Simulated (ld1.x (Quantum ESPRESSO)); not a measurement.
Logarithmic derivatives: nickel, RRKJ

| Property | Result |
| --- | --- |
| Element | nickel (Ni) |
| Generator | ld1.x (Quantum ESPRESSO) 7.5 |
| Type | norm-conserving RRKJ (Kleinman–Bylander form) |
| Functional | LDA (PZ) |
| Relativity | scalar-relativistic |
| Frozen core | [Ne] |
| Valence charge | 18 |
| Reference configuration | 3s2 3p6 3d8 4s2 4p0 |
| Partial waves | 3s (bound): rc 0.95 bohr; 3d (bound): rc 0.85 bohr; 3p (bound): rc 0.75 bohr |
| Local potential | the p channel |
| Core correction | Bessel-smoothed model core, default radius (core density twice the valence density) |

Occupied shells without a wave of their own: 4s. They enter only through the test configuration that unscreens the potential, and ld1.x also counts them in the model core charge.

The phase is arctan(r·u′/u) with u = r·R(r), unwrapped; energies in Ry, scanned from -10 to 5 Ry. A pole is an energy at which the radial function vanishes at the test radius. The pseudo phase is shifted by a multiple of π to meet the all-electron one at the reference energy, and phase errors are pseudo minus all-electron; the curves can meet again beyond the range given. Levels narrower than the energy grid can be missing from the lists of poles.

| channel | radius (bohr) | reference energy (Ry) | poles, all-electron | poles, pseudo | unbroken range about the reference energy with phases within 0.05 rad | phase error 1 Ry above the reference energy (rad) |
| --- | --- | --- | --- | --- | --- | --- |
| s | 1.05 | -8.12 | -4.12 | -4.16 | the whole range | -0.000 |
| p | 1.05 | -5.24 | -0.98 | -1.00 | the whole range | -0.000 |
| d | 1.05 | -0.67 | 3.39 | 3.46 | the whole range | +0.001 |

ld1.x takes every shell without a wave as core, so the model core holds the 4s electrons as well and exchange and correlation see them twice. This cancels in the reference configuration, but the file is broken for other ones, and its errors say nothing about a proper core correction.

Phases in the s channel:

```csv
E (Ry),all-electron,pseudo
-10.00,-0.086,-0.089
-9.76,-0.267,-0.270
-9.52,-0.444,-0.446
-9.28,-0.606,-0.608
-9.04,-0.749,-0.750
-8.80,-0.871,-0.872
-8.56,-0.974,-0.974
-8.32,-1.060,-1.060
-8.08,-1.132,-1.131
-7.84,-1.192,-1.192
-7.60,-1.244,-1.244
-7.36,-1.288,-1.289
-7.12,-1.327,-1.327
-6.88,-1.361,-1.361
-6.64,-1.390,-1.390
-6.40,-1.416,-1.417
-6.16,-1.440,-1.440
-5.92,-1.461,-1.461
-5.68,-1.480,-1.480
-5.44,-1.497,-1.498
-5.20,-1.513,-1.514
-4.96,-1.528,-1.529
-4.72,-1.541,-1.542
-4.48,-1.554,-1.555
-4.24,-1.565,-1.567
-4.00,-1.576,-1.578
-3.76,-1.587,-1.589
-3.52,-1.597,-1.599
-3.28,-1.606,-1.608
-3.04,-1.615,-1.617
-2.80,-1.623,-1.625
-2.56,-1.631,-1.634
-2.32,-1.639,-1.642
-2.08,-1.646,-1.649
-1.84,-1.654,-1.657
-1.60,-1.661,-1.664
-1.36,-1.667,-1.671
-1.12,-1.674,-1.678
-0.88,-1.681,-1.685
-0.64,-1.687,-1.691
-0.40,-1.693,-1.698
-0.16,-1.699,-1.704
0.08,-1.705,-1.710
0.32,-1.711,-1.716
0.56,-1.717,-1.723
0.80,-1.723,-1.729
1.04,-1.729,-1.735
1.28,-1.734,-1.741
1.52,-1.740,-1.748
1.76,-1.746,-1.754
2.00,-1.752,-1.760
2.24,-1.758,-1.767
2.48,-1.764,-1.773
2.72,-1.770,-1.780
2.96,-1.776,-1.786
3.20,-1.782,-1.793
3.44,-1.788,-1.800
3.68,-1.794,-1.807
3.92,-1.801,-1.814
4.16,-1.807,-1.822
4.40,-1.814,-1.829
4.64,-1.821,-1.837
4.88,-1.827,-1.845
```

Timing: the run behind this took 1.4 s of wall time on one thread (processor not recorded).
